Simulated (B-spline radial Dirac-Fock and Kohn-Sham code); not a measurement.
Level of theory: relativistic Hartree-Fock (Dirac-Fock) wave functions, averaged over the configuration; a B-spline atomic structure program.

**Question.** This computed X-ray form factor belongs to an atom or ion in its tabulated ground configuration. Which?

| sin θ/λ (Å⁻¹) | f₀ |
| --- | --- |
| 0.12 | 54.153 |
| 0.15 | 53.686 |
| 0.18 | 53.123 |
| 0.33 | 49.089 |
| 0.4 | 46.674 |
| 0.73 | 34.030 |
| 0.9 | 28.387 |
| 3.02 | 8.604 |
| 3.7 | 6.410 |

**Answer.** W¹⁹⁺, with 55 electrons in [Kr] 4d10 4f9. f₀ tends to the number of electrons as s goes to zero, which the first rows give only roughly, and the rate of fall reflects the nuclear charge, 74.

**Question.** This computed X-ray form factor belongs to an atom or ion in its tabulated ground configuration. Which?

```tsv
sin θ/λ (Å⁻¹)	f₀
0.1	6.999
0.15	6.998
0.3	6.993
0.35	6.990
0.9	6.935
1	6.920
1.2	6.885
4	5.870
6	4.833
```

**Answer.** Hs¹⁰¹⁺, with 7 electrons in [He] 2s2 2p3. f₀ tends to the number of electrons as s goes to zero, which the first rows give only roughly, and the rate of fall reflects the nuclear charge, 108.
